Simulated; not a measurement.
One start relaxed at several levels (unnamed code in def2-TZVP; the program runs unrestricted): Zn(Me)(OH), multiplicity 3.

```xyz
7

Zn     0.0680    -0.4790     0.5585
C     -0.1551     1.1532    -0.6044
H     -0.8460     1.8434    -0.2094
H     -0.4858     0.7541    -1.5596
H      0.8216     1.6259    -0.7109
O      0.3051    -2.1611     0.8848
H      0.2922    -2.7365     1.6411
```
Charge 0, spin multiplicity 3.

Bonds are judged by distance (1.2 times the sum of covalent radii, 1.32 for bridging hydrogen, 1.5 where pieces are held stiffly; atoms across a flat four-ring of two O, N, S or halogen bridges, and doubly bridged s-block atoms, are not joined).

The multiplicity alone is fixed; the levels may sit in different spatial states.

| level | first stationary point | lowering from it (kcal/mol) | final structure | point group | O–Zn bonds (Å) | C–H bonds (Å) | O–H bonds (Å) | lowest mode (cm⁻¹) | rough cost (core-s, shared machine) |
|---|---|---|---|---|---|---|---|---|---|
| PBE | minimum of the loosely bound pieces | 0.0 | complex of CH3 + HOZn (closest contact H···O 2.4 Å) | Cs | 1.862 | 1.088 to 1.089 | 0.975 | 50 | 200 |
| r2SCAN | minimum of the loosely bound pieces | 0.0 | complex of CH3 + HOZn (closest contact H···O 2.4 Å) | Cs | 1.833 | 1.081 to 1.082 | 0.965 | 61 | 400 |
| B3LYP (VWN5) | very flat minimum (lowest mode 2i cm⁻¹; its symmetry is not resolved) | 0.0 | complex of CH3 + HOZn (closest contact H···O 2.4 Å) | Cs | 1.847 | 1.080 to 1.082 | 0.965 | 2i | 500 |
| PBE0 | minimum of the loosely bound pieces | 0.0 | complex of CH3 + HOZn (closest contact H···O 2.4 Å) | Cs | 1.833 | 1.081 to 1.083 | 0.961 | 43 | 400 |

At the end point <S²> = 2.01. Which piece holds the spin is not read from the run. Distances between the pieces and their soft modes are only loosely converged.
PBE: At this level the state lies 73.8 kcal/mol above the end found at multiplicity 1.
r2SCAN: At this level the state lies 69.6 kcal/mol above the end found at multiplicity 1.
B3LYP (VWN5): At this level the state lies 69.5 kcal/mol above the end found at multiplicity 1.
PBE0: At this level the state lies 72.1 kcal/mol above the end found at multiplicity 1.
